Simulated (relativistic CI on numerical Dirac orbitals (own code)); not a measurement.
**Forbidden lines of Bk51+**

Method of calculation: Dirac-Coulomb-Breit CI, separate exchange-only KLI orbitals for each configuration, QED by a radiative potential, unscaled Slater integrals (own radial code, finite nucleus).

Configurations in the expansion (outside the closed core [Ar] 3d10): 4s2 4p6 4d10, 4s2 4p6 4d9 4f, 4s2 4p5 4d10 4f, 4s 4p6 4d10 4f, 4s2 4p6 4d9 5s, 4s2 4p6 4d9 5p, 4s2 4p6 4d9 5d, 4s2 4p5 4d10 5s, 4s2 4p6 4d9 5f, 4s2 4p5 4d10 5p, 4s2 4p6 4d9 5g, 4s2 4p6 4d9 6s, 4s2 4p5 4d10 5d, 4s 4p6 4d10 5s, 4s2 4p6 4d9 6p, 4s2 4p5 4d10 5f, 4s2 4p6 4d9 6d, 4p6 4d10 4f2, 4p6 4d9 4f3, 4p5 4d10 4f3, 4p6 4d9 4f2 5s, 4p6 4d9 4f2 5p, 4p6 4d9 4f2 5d. Double excitations out of closed p, d and f shells are left out; levels of such configurations are missing from the list, as are those of other unlisted configurations, and high levels can miss mixing partners. These lack a partner that the ground configuration has and come out too high: 4s2 4p5 4d10 5s, 4s2 4p6 4d9 5f, 4s2 4p5 4d10 5p, 4s2 4p6 4d9 5g, 4s2 4p6 4d9 6s.

| λ vac (Å) | Lower | Upper | Type | A (s⁻¹) | E lower (eV) | E upper (eV) |
| --- | --- | --- | --- | --- | --- | --- |
| 5.0033 | 4s2 4p6 4d9 4f 3H°_6 [8] | 4p6 4d9 4f3 5K°_8 [280] | E2 | 3.75e+05 | 331.62 | 2809.67 |
| 5.0099 | 4s2 4p6 4d9 4f 3H°_6 [8] | 4p6 4d9 4f3 3K°_8 [269] | E2 | 8.72e+05 | 331.62 | 2806.40 |
| 5.0258 | 4s2 4p6 4d9 4f 3H°_6 [8] | 4p6 4d9 4f3 1L°_8 [248] | E2 | 1.23e+06 | 331.62 | 2798.57 |
| 5.0340 | 4s2 4p6 4d9 4f 3H°_6 [8] | 4p6 4d9 4f3 3L°_8 [241] | E2 | 1.46e+06 | 331.62 | 2794.58 |
| 5.0472 | 4s2 4p6 4d9 4f 3H°_5 [4] | 4p6 4d9 4f3 3L°_7 [203] | E2 | 1.87e+06 | 313.43 | 2769.91 |
| 5.0511 | 4s2 4p6 4d9 4f 3H°_6 [8] | 4p6 4d9 4f3 5L°_8 [218] | E2 | 4.34e+05 | 331.62 | 2786.21 |
| 6.9469 | 4s2 4p6 4d10 1S_0 [1] | 4s2 4p5 4d10 5f 1D_2 [144] | E2 | 1.79e+11 | 0.00 | 1784.74 |
| 13.023 | 4s2 4p6 4d10 1S_0 [1] | 4s2 4p6 4d9 5s 3D_2 [33] | E2 | 2.69e+09 | 0.00 | 952.01 |
| 14.078 | 4s2 4p6 4d10 1S_0 [1] | 4s2 4p6 4d9 5s 1D_2 [31] | E2 | 3.15e+09 | 0.00 | 880.67 |
| 164.48 | 4s2 4p6 4d9 4f 3F°_3 [6] | 4s2 4p6 4d9 4f 3G°_3 [16] | M1 | 8.86e+05 | 318.86 | 394.24 |
| 165.30 | 4s2 4p6 4d9 4f 3H°_6 [8] | 4s2 4p6 4d9 4f 3H°_5 [18] | M1 | 2.56e+06 | 331.62 | 406.63 |
| 166.47 | 4s2 4p6 4d9 4f 3G°_4 [7] | 4s2 4p6 4d9 4f 3G°_3 [16] | M1 | 2.02e+06 | 319.76 | 394.24 |
| 169.12 | 4s2 4p6 4d9 4f 3F°_4 [10] | 4s2 4p6 4d9 4f 3G°_4 [20] | M1 | 1.04e+06 | 339.25 | 412.56 |
| 172.64 | 4s2 4p6 4d9 4f 3F°_4 [10] | 4s2 4p6 4d9 4f 3F°_3 [19] | M1 | 1.21e+06 | 339.25 | 411.06 |
| 172.76 | 4s2 4p6 4d9 4f 3D°_2 [5] | 4s2 4p6 4d9 4f 3F°_2 [15] | M1 | 1.17e+06 | 314.75 | 386.52 |
| 175.37 | 4s2 4p6 4d9 4f 3G°_5 [11] | 4s2 4p6 4d9 4f 3G°_4 [20] | M1 | 1.74e+06 | 341.86 | 412.56 |
| 177.48 | 4s2 4p6 4d9 4f 3H°_5 [4] | 4s2 4p6 4d9 4f 3H°_4 [14] | M1 | 2.34e+06 | 313.43 | 383.29 |
| 180.14 | 4s2 4p6 4d9 4f 1D°_2 [9] | 4s2 4p6 4d9 4f 3D°_2 [17] | M1 | 1.21e+06 | 333.22 | 402.05 |
| 182.02 | 4s2 4p6 4d9 4f 3D°_3 [12] | 4s2 4p6 4d9 4f 3F°_3 [19] | M1 | 1.15e+06 | 342.95 | 411.06 |
| 183.25 | 4s2 4p6 4d9 4f 3F°_3 [6] | 4s2 4p6 4d9 4f 3F°_2 [15] | M1 | 1.32e+06 | 318.86 | 386.52 |

Terms are leading LS components. Brackets give the number of a level in order of energy, since labels repeat. The list gives strong lines, with weight on those to low levels, among the lowest 400 of 2658 levels, so that lines to higher ones, which can be the strongest, are missing. Levels whose partners in the same complex of configurations lie outside the list can be far off, and so can their lines. Rates are taken at the computed energies, electric ones in the length gauge.

At this charge energies of transitions that change n are usually good to better than 1 %, and those within a shell (Δn = 0) to a few per cent.

LS names give the leading component of a level, which can be under half, so a name can repeat, a term be missing and a line seem to break the LS rules.

The calculation behind this took 3.4 s of wall time on one thread of Intel Xeon Platinum 8488C (Sapphire Rapids). The host was shared, so the time is rough.
